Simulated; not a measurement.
## One step, several reactants

Four-centre ligand exchange: in every member these bonds form or tighten: F–H, H–Si; these break or loosen: F–Si, H–H. Only the spectator groups change.

Gas-phase electronic energies, without zero-point energy, by CCSD(T) at an estimated basis limit (MP2 extrapolated from triple and quadruple zeta, plus CCSD(T) − MP2 in triple zeta); the program, def2-TZVPP and QZVPP, frozen cores, on PBE0-D4/def2-TZVP structures. Extrapolation: Hartree–Fock as exp(−7.88 √X), correlation as X^−2.97. All energies, in kcal/mol, count from the separated reactants, without counterpoise correction; the start and end structures are the complexes reached by relaxing down from the saddle, and deeper ones may exist. Brackets give SMILES, or, where every atom is bracketed, only which atoms are joined. Steps whose reference was doubtful or whose search ended elsewhere are left out.

| reactants | products | start structure | saddle | end structure | saddle by PBE-D4/TZ |
| --- | --- | --- | --- | --- | --- |
| SiHF₃ ([F][SiH]([F])[F]) + H₂ | SiH₂F₂ ([F][SiH2][F]) + HF | -0.48 | ? | 29.71 | 51.95 |
| SiNH₄F ([NH2][SiH2][F]) + H₂ | SiNH₅ ([NH2][SiH3]) + HF | -0.57 | 58.59 | 30.27 | 47.92 |
| CH₅FSi ([CH3][SiH2][F]) + H₂ | CH₆Si ([CH3][SiH3]) + HF | -0.57 | 60.40 | 25.64 | 49.35 |
| C₂H₇FSi (C[SiH](C)F) + H₂ | C₂H₈Si (C[SiH2]C) + HF | -0.49 | 61.00 | 27.10 | 50.25 |

**Question.** What is the height of the saddle for SiHF₃ ([F][SiH]([F])[F]) + H₂? (Judge from chemistry; the value comes from the calculation.)

**Answer.** Computed: 62.99 kcal/mol relative to the separated reactants, the highest of the series; above its start structure the barrier is 62.99 − (-0.48) ≈ 63.47 kcal/mol.

**Question.** How do the PBE-D4 saddles lie against the coupled-cluster estimate?

**Answer.** All lower, by 10.67 to 11.05 kcal/mol.

The T1 diagnostic stays at or below 0.013.

For scale, one of the runs: CCSD(T)/def2-TZVPP, 261 basis functions, launched by `dft run in.yaml --threads 4 --pin off --events-out ev --progress --plain --max-ram 9574MiB`. Time: 4.1 min of wall clock on 4 CPU threads of an AMD EPYC; the host was shared. Peak host memory: 6.3 GiB.
